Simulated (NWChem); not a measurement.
|  | SMILES | formula | geometry optimised at |
|---|---|---|---|
| A | [NH2][Sn][NH2] | SnN2H4, singlet | PBE0/def2-SVP |
| B | [Ge]([OH])[Cl] | GeHOCl, singlet | PBE0/def2-SVP |
| C | C[Te]Br | CH3BrTe | PBE0/def2-SVP |
| D | C(=C/C)/F | C3H5F | PBE-D3(BJ)/def2-SVP |

Question: Rank by dipole moment, lowest first, as NWChem gives it at TPSSh/def2-SVP; def2 core potentials past Kr. Flexible species stand in one conformer each, which need not be the lowest.

Answer: A (0.99 D), D (1.29 D), C (2.41 D), B (3.15 D)
